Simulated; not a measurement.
Reactions of `CB[SiH](N)N`.

Program: an electronic-structure code. Geometries: PBE0-D4/def2-TZVP. ΔE: electronic, gas phase. CCSD(T)/CBS adds triple-zeta CCSD(T) − MP2 to the extrapolated MP2 energy (def2 sets, frozen cores). This one scheme is used for every species. For Se outer-core shells are correlated without core-valence functions, which leaves a few kJ/mol of doubt a bond. Scalar relativity is left out up to krypton. One conformer a species, not always the lowest.

Order these by ΔE at CCSD(T)/CBS, lowest first. (An estimate is asked.)
A. `CB[SiH](N)N` + `C=CCl` → `CB/C=C/Cl` + `N[SiH2]N`
B. `CB[SiH](N)N` + `NC=[Se]` → `CBNC=[Se]` + `N[SiH2]N`
C. `CB[SiH](N)N` + NH₃ → `CBN` + `N[SiH2]N`
D. `CB[SiH](N)N` + dimethylamine → `CBN(C)C` + `N[SiH2]N`
E. `CB[SiH](N)N` + propane → `CBC(C)C` + `N[SiH2]N`

D (-44.4 kcal/mol), C (-41.1 kcal/mol), B (-37.0 kcal/mol), A (-15.6 kcal/mol), E (-6.8 kcal/mol).

Largest T1 diagnostic: 0.017, for `CBNC=[Se]`.

Wall-clock times of runs on species here: PBE0-D4/def2-TZVP vibrational analysis (11 runs), 7.5 s to 9.6 min each. They ran on 2 to 4 threads of various AMD EPYC, Arm Neoverse and Intel Xeon processors (where recorded), plus one NVIDIA H100 GPU for 2 of the runs. Some shared hosts and GPUs; development build.
